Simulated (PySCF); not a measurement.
# Pu⁸⁹⁺: ionisation energy

Pu⁸⁹⁺ [He] 2s2 2p1 (2P) → Pu⁹⁰⁺ [He] 2s2 (1S), as a difference of total energies. Computed with PySCF 2.14 in an uncontracted even-tempered set (18 s from 78 bohr⁻², ratio 2.2; 13 p from 100 bohr⁻², ratio 2.2; 5 d from 370 bohr⁻², ratio 2.4; 5 f from 560 bohr⁻², ratio 2.4; 4 g from 840 bohr⁻², ratio 2.4), with the spin-free X2C one-electron Hamiltonian (Gaussian nucleus). Correlated levels: nothing frozen; virtual orbitals above 40 to 60 times the deepest correlated orbital energy dropped. The calculations carry no spin-orbit coupling.

```json
{"method": "UHF", "ionisation energy (eV)": "30148.9"}
{"method": "LDA", "ionisation energy (eV)": "30133.6"}
{"method": "PBE", "ionisation energy (eV)": "30151.8"}
{"method": "PBE0", "ionisation energy (eV)": "30151.3"}
{"method": "r2SCAN", "ionisation energy (eV)": "30157.0"}
{"method": "TPSS", "ionisation energy (eV)": "30158.8"}
{"method": "PBEsol", "ionisation energy (eV)": "30142.6"}
{"method": "MP2 (all electrons)", "ionisation energy (eV)": "30149.3"}
{"method": "SCS-MP2 (all electrons)", "ionisation energy (eV)": "30149.1"}
```

A first-order spin-orbit estimate (lowest level to lowest level, LS coupling) adds 2645.6 eV.

For this ion Breit and QED terms and the two-electron picture change, all absent here, outweigh the differences among the correlated methods.

First order in ζ underestimates the shift of j = l − 1/2 levels at high Z.

For comparison: 33400 ± 300 eV (theoretical estimate listed by NIST; NIST Atomic Spectra Database, ionization energies).
